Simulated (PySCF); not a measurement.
Level of theory: TPSSh-D3(BJ)/def2-TZVP // B3LYP-D3(BJ)/def2-TZVP in PySCF.

```python
import json, numpy as np
from pyscf import gto, dft
from fastk import lowrank_exchange
atoms = """
B     -0.000007    -0.000000    -0.000093
H      1.045967    -0.560337    -0.076601
H     -0.039113     1.188426     0.001527
H     -1.006848    -0.628089     0.075167
"""
def scf(charge, spin, dm0=None):
    mol = gto.M(atom=atoms, basis='def2-tzvp', ecp={}, charge=charge, spin=spin, verbose=4, max_memory=5040)
    mf = dft.KS(mol, xc='tpssh').density_fit(auxbasis="def2-universal-jkfit")
    mf.disp = 'd3bj'
    mf.grids.level = 3
    mf.conv_tol = 1e-8
    mf.max_cycle = 60
    mf.kernel(dm0)
    if not mf.converged:
        mf = mf.newton().run(mf.mo_coeff, mf.mo_occ).undo_soscf()
    return mf
mf = scf(0, 0)
lowrank_exchange(mf)  # same exchange matrices as the stock routine, built faster for response steps
e, occ = np.ravel(mf.mo_energy), np.ravel(mf.mo_occ)
ev = 27.211386245988
occupied, empty = np.sort(e[occ > 0]) * ev, np.sort(e[occ == 0]) * ev
print("highest occupied levels (eV):", np.round(occupied[-6:], 3))
print("lowest empty levels (eV):", np.round(empty[:6], 3))
res = dict(converged=bool(mf.converged), energy=mf.e_tot, dispersion=float(mf.get_dispersion()) if mf.do_disp() else 0.0, nlc=bool(mf.do_nlc()), nao=mf.mol.nao, cycles=mf.cycles,
           occupied=occupied[-8:].tolist(), empty=empty[:8].tolist(), dipole=mf.dip_moment().tolist(), s2=float(mf.spin_square()[0]),
           mulliken=mf.mulliken_pop(verbose=3)[1].tolist(), meta_lowdin=mf.mulliken_meta(verbose=3)[1].tolist())
mf.grids = dft.gen_grid.Grids(mf.mol).set(level=2).build()  # coarser grid for the response steps
dm = mf.make_rdm1()
res["vertical"] = []
for charge, spin in [(1, 1)]:
    ion = scf(charge, spin, np.array([dm / 2, dm / 2]) if dm.ndim == 2 else dm.sum(0))
    res["vertical"].append(dict(charge=charge, spin=spin, energy=ion.e_tot, converged=bool(ion.converged), s2=float(ion.spin_square()[0]), homo=float(np.ravel(ion.mo_energy)[np.ravel(ion.mo_occ) > 0].max() * ev)))
json.dump(res, open("result.json", "w"))
```

Output (fastk is a local helper that only speeds up exchange builds; the second block of atomic charges is the meta-Löwdin one):

```
nuclear repulsion = 7.44633411802396
number of shells = 23
number of NR pGTOs = 70
number of NR cGTOs = 49
basis = def2-tzvp
ecp = {}

******** <class 'pyscf.df.df_jk.DFRKS'> ********
method = DFRKS
initial guess = minao
damping factor = 0
level_shift factor = 0
DIIS = <class 'pyscf.scf.diis.CDIIS'>
diis_start_cycle = 1
diis_space = 8
diis_damp = 0
SCF conv_tol = 1e-08
SCF conv_tol_grad = None
SCF max_cycles = 60
direct_scf = False
XC library pyscf.dft.libxc version 7.1.2
    S. Lehtola, C. Steigemann, M. J. T. Oliveira, and M. A. L. Marques,  SoftwareX 7, 1–5 (2018)
XC functionals = tpssh
    V. N. Staroverov, G. E. Scuseria, J. Tao, and J. P. Perdew,  J. Chem. Phys. 119, 12129 (2003)
radial grids:
    Treutler-Ahlrichs [JCP 102, 346 (1995); DOI:10.1063/1.469408] (M4) radial grids

becke partition: Becke, JCP 88, 2547 (1988); DOI:10.1063/1.454033
grids dens level: 3
symmetrized grids: False
small_rho_cutoff = 0
Initial guess from minao.
tot grids = 43472
******** <class 'pyscf.df.df.DF'> ********
auxbasis = def2-universal-jkfit
Calc dispersion correction with DFTD3.
Parameters: xc=tpssh, version=d3bj, atm=False
init E= -26.3786046181912
  HOMO = -0.387004874778785  LUMO = -0.14273593910246  gap/eV = 6.64690
cycle= 1 E= -26.6213199531282  delta_E= -0.243  |g|= 0.106  |ddm|= 1.13
  HOMO = -0.32221864324968  LUMO = -0.0701441982973421  gap/eV = 6.85930
cycle= 2 E= -26.6245445246306  delta_E= -0.00322  |g|= 0.0428  |ddm|= 0.137
  HOMO = -0.343717234914282  LUMO = -0.0882051078265427  gap/eV = 6.95284
cycle= 3 E= -26.6251553296789  delta_E= -0.000611  |g|= 0.0142  |ddm|= 0.0514
  HOMO = -0.341517722360357  LUMO = -0.0848863200402832  gap/eV = 6.98330
cycle= 4 E= -26.6252261921485  delta_E= -7.09e-05  |g|= 0.000751  |ddm|= 0.0127
  HOMO = -0.341175308566132  LUMO = -0.0846819400193013  gap/eV = 6.97954
cycle= 5 E= -26.6252263177932  delta_E= -1.26e-07  |g|= 2.46e-05  |ddm|= 0.000623
  HOMO = -0.341179595312816  LUMO = -0.0846872889954806  gap/eV = 6.97951
cycle= 6 E= -26.625226317971  delta_E= -1.78e-10  |g|= 1.38e-06  |ddm|= 2.35e-05
  HOMO = -0.341179204199454  LUMO = -0.0846868374827299  gap/eV = 6.97951
Extra cycle  E= -26.6252263179716  delta_E= -5.68e-13  |g|= 8.93e-07  |ddm|= 3.24e-06
converged SCF energy = -26.6252263179716
highest occupied levels (eV): [-182.619  -13.678   -9.284   -9.284]
lowest empty levels (eV): [-2.304  1.801  2.669  2.669  4.082  4.339]
Calc dispersion correction with DFTD3.
Parameters: xc=tpssh, version=d3bj, atm=False
Dipole moment(X, Y, Z, Debye): -0.00002, -0.00000, -0.00028
 ** Mulliken atomic charges  **
charge of    0B =     -0.06071
charge of    1H =      0.02024
charge of    2H =      0.02024
charge of    3H =      0.02024
 ** Mulliken atomic charges  **
charge of    0B =     -0.03163
charge of    1H =      0.01054
charge of    2H =      0.01054
charge of    3H =      0.01054
tot grids = 27328

nuclear repulsion = 7.44633411802396
number of shells = 23
number of NR pGTOs = 70
number of NR cGTOs = 49
basis = def2-tzvp
ecp = {}

******** <class 'pyscf.df.df_jk.DFUKS'> ********
method = DFUKS
initial guess = minao
damping factor = 0
level_shift factor = 0
DIIS = <class 'pyscf.scf.diis.CDIIS'>
diis_start_cycle = 1
diis_space = 8
diis_damp = 0
SCF conv_tol = 1e-08
SCF conv_tol_grad = None
SCF max_cycles = 60
direct_scf = False
number electrons alpha = 4  beta = 3
XC library pyscf.dft.libxc version 7.1.2
    S. Lehtola, C. Steigemann, M. J. T. Oliveira, and M. A. L. Marques,  SoftwareX 7, 1–5 (2018)
XC functionals = tpssh
    V. N. Staroverov, G. E. Scuseria, J. Tao, and J. P. Perdew,  J. Chem. Phys. 119, 12129 (2003)
radial grids:
    Treutler-Ahlrichs [JCP 102, 346 (1995); DOI:10.1063/1.469408] (M4) radial grids

becke partition: Becke, JCP 88, 2547 (1988); DOI:10.1063/1.454033
grids dens level: 3
symmetrized grids: False
small_rho_cutoff = 0
tot grids = 43472
******** <class 'pyscf.df.df.DF'> ********
auxbasis = def2-universal-jkfit
Calc dispersion correction with DFTD3.
Parameters: xc=tpssh, version=d3bj, atm=False
init E= -26.6252263179716
  alpha nocc = 4  HOMO = -0.341179547238823  LUMO = -0.0846872212830814

WARN: beta  nocc = 3  HOMO -0.341179775675964 >= LUMO -0.341179547238822

WARN: HOMO -0.341179547238823 >= LUMO -0.341179547238822

cycle= 1 E= -26.1106901888352  delta_E= 0.515  |g|= 0.195  |ddm|= 0.325
  alpha nocc = 4  HOMO = -0.724909950157459  LUMO = -0.447189721035926
  beta  nocc = 3  HOMO = -0.708238505274704  LUMO = -0.680407926939498
  HOMO = -0.708238505275  LUMO = -0.680407926939  gap/eV = 0.75731
cycle= 2 E= -26.139422003172  delta_E= -0.0287  |g|= 0.101  |ddm|= 0.295
  alpha nocc = 4  HOMO = -0.694045462511024  LUMO = -0.390623726143065
  beta  nocc = 3  HOMO = -0.670395284922915  LUMO = -0.617414826054629
  HOMO = -0.670395284923  LUMO = -0.617414826055  gap/eV = 1.44167
cycle= 3 E= -26.1472103722161  delta_E= -0.00779  |g|= 0.0212  |ddm|= 0.0987
  alpha nocc = 4  HOMO = -0.681698133298907  LUMO = -0.38742081818917
  beta  nocc = 3  HOMO = -0.661135319775344  LUMO = -0.609254048703901
  HOMO = -0.661135319775  LUMO = -0.609254048704  gap/eV = 1.41176
cycle= 4 E= -26.1475516566859  delta_E= -0.000341  |g|= 0.00651  |ddm|= 0.0196
  alpha nocc = 4  HOMO = -0.684686143097863  LUMO = -0.389507198133796
  beta  nocc = 3  HOMO = -0.663767591800093  LUMO = -0.608492047303875
  HOMO = -0.6637675918  LUMO = -0.608492047304  gap/eV = 1.50412
cycle= 5 E= -26.1476036571612  delta_E= -5.2e-05  |g|= 0.00292  |ddm|= 0.00843
  alpha nocc = 4  HOMO = -0.684446051009369  LUMO = -0.389745007206104
  beta  nocc = 3  HOMO = -0.663745753962809  LUMO = -0.608119161851842
  HOMO = -0.663745753963  LUMO = -0.608119161852  gap/eV = 1.51368
cycle= 6 E= -26.1476154033837  delta_E= -1.17e-05  |g|= 0.000828  |ddm|= 0.00399
  alpha nocc = 4  HOMO = -0.684425567808013  LUMO = -0.389741199725774
  beta  nocc = 3  HOMO = -0.66370417373536  LUMO = -0.608045840709712
  HOMO = -0.663704173735  LUMO = -0.60804584071  gap/eV = 1.51454
cycle= 7 E= -26.1476210680129  delta_E= -5.66e-06  |g|= 0.0014  |ddm|= 0.00425
  alpha nocc = 4  HOMO = -0.684486328599865  LUMO = -0.389754695541015
  beta  nocc = 3  HOMO = -0.663718067783437  LUMO = -0.608041892943133
  HOMO = -0.663718067783  LUMO = -0.608041892943  gap/eV = 1.51503
cycle= 8 E= -26.1476236813554  delta_E= -2.61e-06  |g|= 0.00123  |ddm|= 0.0017
  alpha nocc = 4  HOMO = -0.684691725462004  LUMO = -0.389750893648728
  beta  nocc = 3  HOMO = -0.66375849301488  LUMO = -0.608009652504117
  HOMO = -0.663758493015  LUMO = -0.608009652504  gap/eV = 1.51700
cycle= 9 E= -26.1476344834021  delta_E= -1.08e-05  |g|= 0.000705  |ddm|= 0.0101
  alpha nocc = 4  HOMO = -0.684763072750178  LUMO = -0.389748761218014
  beta  nocc = 3  HOMO = -0.663819382353674  LUMO = -0.607981369442086
  HOMO = -0.663819382354  LUMO = -0.607981369442  gap/eV = 1.51943
cycle= 10 E= -26.147638819373  delta_E= -4.34e-06  |g|= 9.24e-05  |ddm|= 0.0105
  alpha nocc = 4  HOMO = -0.684792629556423  LUMO = -0.389746441372592
  beta  nocc = 3  HOMO = -0.663769444380296  LUMO = -0.608017087463004
  HOMO = -0.66376944438  LUMO = -0.608017087463  gap/eV = 1.51710
cycle= 11 E= -26.1476388483058  delta_E= -2.89e-08  |g|= 3.5e-05  |ddm|= 0.000533
  alpha nocc = 4  HOMO = -0.684783334695384  LUMO = -0.38975020464096
  beta  nocc = 3  HOMO = -0.663776535340475  LUMO = -0.608010456845124
  HOMO = -0.66377653534  LUMO = -0.608010456845  gap/eV = 1.51747
cycle= 12 E= -26.147638854786  delta_E= -6.48e-09  |g|= 7.84e-06  |ddm|= 0.000367
  alpha nocc = 4  HOMO = -0.684783114040236  LUMO = -0.389748235246035
  beta  nocc = 3  HOMO = -0.66377303785756  LUMO = -0.608009855643596
  HOMO = -0.663773037858  LUMO = -0.608009855644  gap/eV = 1.51739
Extra cycle  E= -26.1476388548602  delta_E= -7.42e-11  |g|= 3.22e-06  |ddm|= 9.17e-06
converged SCF energy = -26.1476388548602  <S^2> = 0.7582027  2S+1 = 2.0081859
```

Cost: very roughly 12 core-seconds.
